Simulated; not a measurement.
A set of 12 reactions (substitution), with CCSD(T)/CBS values in kJ/mol:

| reaction | ΔE |
| --- | --- |
| `BC(=C)C[SiH3]` + `[OH][GeH3]` → `BC(=C)[O][GeH3]` + `C[SiH3]` | 21.0 |
| `C#C[Se]BF` + `CC(O)O` → `C#COC(C)O` + `FB[SeH]` | 51.7 |
| `C[N](C)[Al]([OH])[OH]` + `O[SiH](O)F` → `CO[SiH](O)F` + `C[NH][Al]([OH])[OH]` | 28.0 |
| `FC[SiH2]CI` + H–F → `FCI` + `FC[SiH3]` | 109.3 |
| `BNC(F)S` + H₂Se → `FC(S)[SeH]` + `BN` | -0.3 |
| `C[SiH]1C[SiH2]C1` + `[F][AlH][SH]` → `C[S][AlH][F]` + `C1[SiH2]C[SiH2]1` | 66.8 |
| `CC[CH2][AlH][F]` + `CCS` → `CCCSCC` + `[F][AlH2]` | 31.7 |
| `N=C([SiH3])BO` + H₂Te → `N=C([SiH3])[TeH]` + `BO` | 19.7 |
| `CO/C=C/F` + HI → `F/C=C\I` + CH₃OH | -21.8 |
| `CNC1(O)C=N1` + `COCN` → `CNCOC` + `NC1(O)C=N1` | -3.1 |
| `CCCCF` + `[NH2][SnH3]` → `FC[NH][SnH3]` + `CCC` | 2.1 |
| `B[Si](C)(N)F` + `C[NH][AlH][SH]` → `C[N](C)[AlH][SH]` + `B[SiH](N)F` | 78.3 |

Isolated molecules relaxed with PBE0-D4/def2-TZVP; ΔE leaves out vibrations. CCSD(T)/CBS adds triple-zeta CCSD(T) − MP2 to the extrapolated MP2 energy (def2 sets, frozen cores). This one scheme is used for every species. Double bonds are as drawn, so ΔE can hold a change between cis and trans. DFT in def2-TZVPP. B3LYP here is the variant with VWN-RPA as its local correlation; programs differ in this. Elements past krypton have def2 core potentials. For Ge, I, Se, Sn, Te outer-core shells are correlated without core-valence functions, which leaves a few kJ/mol of doubt a bond. Scalar relativity is left out up to krypton. Each species was taken in one conformer, which may not be the lowest.

**Question.** Give the mean, mean absolute and largest difference (level minus CCSD(T)/CBS, kJ/mol) for: PBE-D4, PBE0-D4, B3LYP-D4, ωB97X-V, ωB97M-V, PBE, r2SCAN, PBE0, B3LYP, HF/def2-TZVPP, MP2/def2-TZVPP, SCS-MP2/def2-TZVPP, MP2/def2-QZVPP, CCSD/CBS(def2). (Best estimate.)

**Answer.** Computed: 
```json
{"level": "PBE-D4", "mean": "-4.4", "mean absolute": "6.4", "largest": "-20.9"}
{"level": "PBE0-D4", "mean": "-1.6", "mean absolute": "4.4", "largest": "-13.2"}
{"level": "B3LYP-D4", "mean": "-4.0", "mean absolute": "6.1", "largest": "-21.5"}
{"level": "ωB97X-V", "mean": "-1.9", "mean absolute": "6.6", "largest": "-20.4"}
{"level": "ωB97M-V", "mean": "-0.3", "mean absolute": "5.2", "largest": "-14.3"}
{"level": "PBE", "mean": "-4.8", "mean absolute": "7.8", "largest": "-29.7"}
{"level": "r2SCAN", "mean": "-2.8", "mean absolute": "6.5", "largest": "-23.3"}
{"level": "PBE0", "mean": "-2.0", "mean absolute": "6.1", "largest": "-21.2"}
{"level": "B3LYP", "mean": "-4.6", "mean absolute": "8.9", "largest": "-35.6"}
{"level": "HF/def2-TZVPP", "mean": "-2.0", "mean absolute": "10.6", "largest": "-35.2"}
{"level": "MP2/def2-TZVPP", "mean": "0.7", "mean absolute": "3.4", "largest": "6.5"}
{"level": "SCS-MP2/def2-TZVPP", "mean": "-1.0", "mean absolute": "2.1", "largest": "-6.6"}
{"level": "MP2/def2-QZVPP", "mean": "0.5", "mean absolute": "4.5", "largest": "10.5"}
{"level": "CCSD/CBS(def2)", "mean": "0.7", "mean absolute": "1.6", "largest": "4.2"}
```

The largest T1 diagnostic in the set is 0.014, for `N=C([SiH3])BO` (customary mark 0.02).

CCSD(T)/CBS is a level of theory with its own doubt, and the functionals carry their triple-zeta basis error, so these figures describe this set and don't rank the functionals.

Wall times of runs on species here (2 to 18 atoms): PBE-D4/def2-TZVPP single point (48 runs), 0.2 to 14 s each on 2 to 4 threads, plus one NVIDIA H100 GPU for 2 of the runs; B3LYP-D4/def2-TZVPP single point (48 runs), 0.25 s to 2.3 min each on 2 to 4 threads, plus one NVIDIA H100 GPU for 2 of the runs; B97M-V/def2-TZVPP single point (35 runs), 0.45 to 25 s each on 2 to 4 threads, plus one NVIDIA H100 GPU for 2 of the runs; wB97M-V/def2-TZVPP single point (48 runs), 0.55 to 29 s each on 2 to 4 threads, plus one NVIDIA H100 GPU for 2 of the runs; MP2/def2-QZVPP single point (34 runs), 3.4 to 51 s each on 2 to 4 threads, plus one NVIDIA H100 GPU for 3 of the runs; PBE0-D4/def2-TZVP vibrational analysis (33 runs), 1.2 s to 6.3 min each on 2 to 4 threads. They ran on various AMD EPYC, Arm Neoverse and Intel Xeon processors (where recorded). Some hosts and some GPUs were shared with other jobs. The program was a development build.
